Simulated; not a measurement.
Values are calculated unless marked as measured or tabulated.
Neutral uranium: order these configurations by energy. Code: a radial shooting solver on a logarithmic mesh with Libxc functionals. Model: scalar-relativistic Kohn-Sham, PBE, spin-polarised, spherical densities, finite nucleus; Fermi nuclear charge, rms radius of each element as measured or else 0.836 A^(1/3) + 0.57 fm. Open shells are filled with parallel spins first. [Rn] 5f3 6d1 7s1 7p1; [Rn] 5f3 6d1 7s2; [Rn] 5f3 6d2 7s1; [Rn] 5f3 7s2 7p1; [Rn] 5f4 6d1 7s1; [Rn] 5f4 7s1 7p1; [Rn] 5f4 7s2.

Answer. From the lowest, in eV above it: [Rn] 5f4 7s2 0.000; [Rn] 5f3 6d1 7s2 0.449; [Rn] 5f3 6d2 7s1 1.220; [Rn] 5f4 6d1 7s1 1.317; [Rn] 5f4 7s1 7p1 2.142; [Rn] 5f3 7s2 7p1 2.206; [Rn] 5f3 6d1 7s1 7p1 2.691.

Cost: 7 timed runs behind this took 0.44 to 5.4 s of wall time each (median 0.45 s), on one thread (processor not recorded).
